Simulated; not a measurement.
Species: V+. Configuration: [Ar] 3d4.

Method: Dirac Kohn-Sham, SOGGA, spin-unpolarised, spherical densities, finite nucleus; open shells fill j = l - 1/2 first; Fermi nuclear charge, rms radius 3.6002 fm; computed with a radial shooting solver on a logarithmic mesh with Libxc functionals.

Energy parts (eV):
part                      energy
total                 -25784.929
kinetic                26061.148
electron-nucleus      -61386.782
Hartree                10737.320
exchange-correlation   -1196.615

Orbitals (lengths in bohr, moments of r in powers of bohr; <r^-3> diverges for s and p1/2; r(90%) holds 90 % of the orbital's charge):
orbital  occ.  eigenvalue (eV)  r(90%)  <r^-3>  small-component weight
1s1/2       2        -5360.098   0.119       -                6.79e-03
2s1/2       2        -603.6924   0.479       -                1.20e-03
2p1/2       2        -509.4033   0.448       -                1.18e-03
2p3/2       4        -502.3107   0.452   304.6                1.17e-03
3s1/2       2         -72.7949    1.44       -                2.47e-04
3p1/2       2         -47.4415    1.59       -                2.13e-04
3p3/2       4         -46.6306    1.60   35.04                2.10e-04
3d3/2       4          -8.8377    2.78   2.297                1.09e-04
3d5/2       0          -8.7795    2.79   2.263                1.08e-04
4s1/2       0          -9.2641    4.81       -                2.71e-05
4p1/2       0          -5.6501    6.18       -                1.69e-05
4p3/2       0          -5.6064    6.22   1.906                1.67e-05

The highest occupied level is 3d3/2 at -8.838 eV. The configuration is held as typed, so some empty levels lie below it. For comparison, the ionisation energy in NIST's Atomic Spectra Database is 14.63 eV (measured). In exact Kohn-Sham theory the highest level is minus the ionisation energy, but local and semilocal functionals leave it too shallow, through self-interaction and a potential that decays too fast; potentials with the right tail come closer. Summed over all electrons, <r^2> = 23.47 bohr^2, which gives a Langevin (diamagnetic) susceptibility term of -18.6 x 10^-6 cm^3/mol. The density falls to 0.001 e/bohr^3 at r = 3.68 bohr.

Beside tabulated values, note that spin-unpolarised runs miss the spin-polarisation part of the exchange energy of open shells.

Cost: the calculation behind this took 0.13 s (wall time) on one thread (processor not recorded).
